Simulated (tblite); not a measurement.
Compound: C5H9NO2 (charge +1 and doublet state).
Geometry (GFN2-xTB, Å), atoms numbered from 1 in this order:
```xyz
17
C5H9NO2 angstrom
N      2.2856    0.1858   -1.0807
C      1.2315   -0.5377   -0.7249
O      0.8580   -1.5544   -1.2598
C      0.4176   -0.0011    0.4898
C     -0.7583   -0.9629    0.7779
C     -1.9692   -0.2489    0.1846
O     -1.5885    1.0291   -0.2042
C     -0.2846    1.3111    0.1590
H      2.6172    0.9750   -0.5507
H      2.8704   -0.1512   -1.8346
H      1.1094    0.0910    1.3277
H     -0.8813   -1.1553    1.8421
H     -0.5784   -1.9166    0.2716
H     -2.3849   -0.7574   -0.7018
H     -2.8197   -0.1677    0.8822
H     -0.3038    1.9640    1.0528
H      0.1719    1.9092   -0.6410
```

Method: GFN2-xTB as coded in tblite; computed harmonic values from a numerical Hessian at the method's own geometry, unscaled. Errors from tens to a few hundred cm⁻¹ against measured bands are possible. One conformer, not necessarily the lowest. Open shells enter through the occupations alone, without spin polarisation, and single modes of such species can be off by tens of per cent.

Harmonic wavenumbers (cm⁻¹): 55.3, 62.8, 148.2, 209.5, 271.6, 392.4, 486.0, 531.8, 572.6, 637.2, 707.8, 728.9, 761.5, 770.9, 896.9, 967.3, 970.0, 993.2, 1000.3, 1030.5, 1064.9, 1070.6, 1108.7, 1140.0, 1150.7, 1181.2, 1204.8, 1227.0, 1263.3, 1279.1, 1293.4, 1361.5, 1375.1, 1433.5, 1440.6, 1732.1, 2785.2, 2812.3, 2865.0, 2912.9, 2951.6, 2989.7, 3028.3, 3417.8, 3498.0.

A = 3779, B = 1659, C = 1382 MHz; mass 115.063 u (most abundant isotopes); point group C1, symmetry number 1; spin multiplicity 2.

Problem. What is the zero-point energy?

Solution. Half the sum of the wavenumbers: 29891 cm⁻¹ = 357.57 kJ/mol.

Problem. Give the ideal-gas entropy at 400 K and 1 bar in the rigid-rotor, harmonic-oscillator model (classical rotation).

Solution. Translation 174.15, rotation 120.85, vibration 121.86, spin (R ln 2) 5.76: S = 422.6 J/(mol K).

Problem. And Cp and H(400 K) − H(0)?

Solution. Cp = 174.05 J/(mol K), of which vibrations give 140.79 (their classical limit is 45 R = 374.2); H(400 K) − H(0) = 39.29 kJ/mol without the zero-point energy, 25.99 from vibrations.

Problem. How do the functions run with temperature in this model?

Solution. 
| T (K) | S (J/(mol K)) | Cp (J/(mol K)) | H − H(0) (kJ/mol) | G − H(0) (kJ/mol) | ln q(vib) |
| --- | --- | --- | --- | --- | --- |
| 150 | 309.0 | 77.0 | 8.34 | -38.01 | 2.23 |
| 250 | 356.2 | 112.6 | 17.73 | -71.32 | 4.02 |
| 298.15 | 377.7 | 132.7 | 23.63 | -88.99 | 4.90 |
| 600 | 505.9 | 236.7 | 80.81 | -222.75 | 10.86 |
| 900 | 613.8 | 293.9 | 161.19 | -391.22 | 16.86 |

q(vib) and H(0) count from the zero-point level.

Problem. Which modes carry the vibrational entropy at 400 K?

Solution. 55.3 cm⁻¹: 21.76; 62.8 cm⁻¹: 20.70; 148.2 cm⁻¹: 13.64; 209.5 cm⁻¹: 10.86; 271.6 cm⁻¹: 8.83; 392.4 cm⁻¹: 6.11 J/(mol K); the other 39 give 39.96 together.

Problem. What must be added to the electronic energy to get the Gibbs energy at 400 K and 1 bar?

Solution. ZPE + [H(400 K) − H(0)] − T·S = 357.57 + 39.29 − 169.05 = 227.81 kJ/mol.

Hindered rotation and anharmonicity are outside this model. Other conformers, if any are populated, would add a mixing term that is left out. The structure is chiral; the term R ln 2 for an equal mix with its mirror image is left out.

Cost: the GFN2-xTB harmonic vibrations run behind this (17 atoms in its input) took 0.47 s (wall time) on one thread of Arm Neoverse V2. The host was shared with other jobs.
